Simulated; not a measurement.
Someone proposes this structure and relaxes it. [F5OSi2]+ (intended: bonds 5 F–Si, 2 O–Si), positions of Si5 and F6 exchanged.

```xyz
8

F      2.5315    -1.3769     0.0165
Si     1.7153    -0.0933    -0.2478
F      2.5597     1.0918    -0.7537
O      0.1987    -0.0372    -0.0338
Si    -1.5990     1.1135     1.3701
F     -1.4789     0.0840     0.2129
F     -1.9099    -1.3577     0.5938
F     -2.0175     0.5758    -1.1579
```
Charge +1, spin multiplicity 1.

Calculation: PBE0/def2-TZVP, restricted.

After 27 energy evaluations the energy has fallen by 20.97 eV and the intended bonds are there. Against the start: No longer counted as bonds: F6–F7 (1.55 → 2.59 Å), F6–F8 (1.55 → 2.58 Å). Newly counted as bonds: O4–Si5 (2.55 → 1.68 Å), Si5–F7 (2.61 → 1.55 Å), Si5–F8 (2.62 → 1.55 Å). The end point (C1): very flat minimum (lowest mode 4i cm⁻¹; its symmetry is not resolved).

Final geometry:
```xyz
8

F      2.5216    -1.3369     0.1388
Si     1.7283    -0.0867    -0.2289
F      2.5379     1.0694    -0.8080
O      0.2174     0.0029    -0.0298
Si    -1.4490     0.0753     0.1920
F     -2.0410    -0.7847    -0.9483
F     -1.6983    -0.5118     1.6002
F     -1.8172     1.5724     0.0842
```

Bonds are judged by distance (1.2 times the sum of covalent radii, 1.32 for bridging hydrogen, 1.5 where pieces are held stiffly; atoms across a flat four-ring of two O, N, S or halogen bridges, and doubly bridged s-block atoms, are not joined).
